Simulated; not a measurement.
Consider the ligand exchange at the Si–C bond: `B[SiH](F)CC` + `[SH][InH2]` → `B[SiH](F)[S][InH2]` + ethane.

Computed with an electronic-structure code on PBE0-D4/def2-TZVP structures; ΔE is electronic, products minus reactants. CCSD(T)/CBS is the MP2 limit (def2-TZVPP, def2-QZVPP) plus CCSD(T) − MP2 in def2-TZVPP, frozen cores. This one scheme is used for every species. DFT in def2-TZVPP. def2 core potentials past Kr. For In outer-core shells are correlated without core-valence functions, which leaves a few kJ/mol of doubt a bond. Each species was taken in one conformer, which may not be the lowest. Close contacts that the SMILES don't draw, and that count in the energies: S···B 2.09 Å in `B[SiH](F)[S][InH2]`.

`B[SiH](F)CC`:

Cartesian coordinates in Å:
```
B -1.311 -1.835 1.256
Si -0.191 -0.200 0.956
F -0.868 1.124 1.578
C 0.140 0.121 -0.859
C 0.981 1.370 -1.110
H -0.916 -2.890 0.850
H -2.363 -1.827 1.824
H 1.110 -0.373 1.672
H 0.637 -0.770 -1.260
H -0.819 0.194 -1.385
H 1.147 1.530 -2.178
H 0.492 2.263 -0.714
H 1.960 1.293 -0.630
```

`[SH][InH2]`:

Cartesian coordinates in Å:
```
S 0.523 1.591 0.407
In 0.052 -0.601 -0.420
H -0.410 1.542 1.372
H -1.191 -1.460 0.386
H 1.026 -1.072 -1.744
```

`B[SiH](F)[S][InH2]`:

```xyz
10

B    -1.121   -0.102    0.127
Si    0.081   -0.079    1.638
F    -0.341    0.470    3.074
S     0.185    1.527    0.177
In    0.801    0.043   -1.733
H    -2.266    0.223    0.114
H    -0.826   -0.910   -0.777
H     1.364   -0.795    1.807
H     1.972   -1.107   -1.287
H     0.151    0.729   -3.140
```

`CC`:

Cartesian coordinates in Å:
```
C -0.278 0.643 0.293
C 0.278 -0.643 -0.293
H 0.040 1.514 -0.285
H -1.370 0.637 0.304
H 0.060 0.791 1.321
H -0.039 -1.514 0.285
H 1.370 -0.637 -0.304
H -0.060 -0.791 -1.321
```

| level | ΔE (kJ/mol) | difference from CCSD(T)/CBS |
| --- | --- | --- |
| PBE-D4 | -135.3 | -14.8 |
| PBE0-D4 | -127.1 | -6.6 |
| ωB97M-V | -112.5 | 8.0 |
| PBE0 | -122.6 | -2.1 |
| HF/def2-TZVPP | -35.5 | 85.0 |
| MP2/def2-TZVPP | -130.8 | -10.3 |
| SCS-MP2/def2-TZVPP | -110.3 | 10.2 |
| CCSD/def2-TZVPP | -99.2 | 21.3 |
| MP2/def2-QZVPP | -134.9 | -14.4 |
| CCSD/CBS(def2) | -106.5 | 14.0 |
| CCSD(T)/CBS | -120.5 | 0 |

Largest T1 diagnostic among the species: 0.015.

In def2-TZVPP, CCSD(T) changes the Hartree–Fock value by −77.7 kJ/mol (the triples alone add −14.0 kJ/mol) and MP2 changes it by −95.3 kJ/mol. The D4 term adds −9.2 kJ/mol with B3LYP and −4.4 kJ/mol with PBE0; it sums over pairs of atoms, weighted by their polarisabilities, and B3LYP, whose exchange is more repulsive, gets the larger term. From PBE to PBE0 (25 % exact exchange), in def2-TZVPP and without D4, ΔE moves by +7.3 kJ/mol.

B3LYP here is the variant with VWN-RPA as its local correlation; programs differ in this.

CCSD(T)/CBS has its own doubt, a few kJ/mol and more with outer-core shells, so smaller differences from it don't rank the levels.

Wall-clock times of runs on species here (5 to 13 atoms): PBE-D4/def2-TZVPP single point (4 runs), 0.75 to 3.6 s each on 2 to 4 threads; B97M-V/def2-TZVPP single point (3 runs), 1.8 to 11 s each on 2 to 4 threads; wB97M-V/def2-TZVPP single point (4 runs), 3.8 to 14 s each on 2 to 4 threads; MP2/def2-QZVPP single point (2 runs), 23 to 28 s each on 4 threads; PBE0-D4/def2-TZVP vibrational analysis (3 runs), 20 s to 3.6 min each on 2 to 4 threads; CCSD(T)/def2-QZVPP single point (2 runs), 2.8 s to 4.8 min each on 2 threads, plus one NVIDIA H100 GPU for one of the runs. They ran on Arm Neoverse V2 or Intel Xeon Platinum 8175M (where recorded). Some hosts and some GPUs were shared, and the program was a development build.
